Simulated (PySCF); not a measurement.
C₂H₉AlBNO₂, singlet, at the geometry of the source list, with bond 8-2 at 1.8 times its length.

Here is a job for PySCF.
```python
from pyscf import gto, scf, mcscf
import numpy

mol = gto.M(
    atom='''
B     2.037700   -0.105700    0.182900
O     1.826600   -1.444000   -0.032700
O     3.283400    0.437900    0.356700
N     0.891700    0.730000    0.206500
Al   -0.843200    0.251700   -0.016000
C    -1.946900    1.770700   -0.684100
C    -1.512900   -1.577300    0.393100
H     3.229520   -2.440840   -0.049980
H     4.015300   -0.174300    0.322600
H     1.128700    1.707800    0.333300
H    -1.672600    2.106100   -1.687700
H    -3.004800    1.501100   -0.715100
H    -1.862000    2.647100   -0.034600
H    -2.078900   -1.624000    1.328300
H    -2.183700   -1.945000   -0.389900
H    -0.684400   -2.284400    0.479100
''',
    basis='sto-3g',
    charge=0,
    spin=0,
    verbose=4,
)

mf = scf.RHF(mol)
mf.kernel()
mc = mcscf.CASSCF(mf, 2, 2)
mc.kernel()
occ = numpy.linalg.eigvalsh(mc.fcisolver.make_rdm1(mc.ci, mc.ncas, mc.nelecas))[::-1]
ss = mc.fcisolver.spin_square(mc.ci, mc.ncas, mc.nelecas)[0]
print('natural occupations', occ.round(4), ' <S^2>', round(ss, 4))
```

Q: What SCF-reference Mulliken (on the basis functions themselves) charges in atom order does CASSCF(2,2)/STO-3G (PySCF) give?

A: B1 0.51, O2 -0.26, O3 -0.40, N4 -0.66, Al5 1.08, C6 -0.41, C7 -0.41, H8 0.02, H9 0.19, H10 0.15, H11 0.03, H12 0.02, H13 0.02, H14 0.03, H15 0.03, H16 0.04

Q: What is the computed total energy (CASSCF(2,2)/STO-3G)?

A: -544.995545 Ha

Q: Give the nuclear repulsion energy at the level CASSCF(2,2)/STO-3G.

A: 337.1264 Eh

Q: Predict the SCF-reference dipole moment from CASSCF(2,2)/STO-3G.

A: 0.54 D

Q: Predict the number of basis functions from CASSCF(2,2)/STO-3G.

A: 48

Q: Estimate the SCF-reference HOMO energy that CASSCF(2,2)/STO-3G returns for this input.

A: -7.81 eV
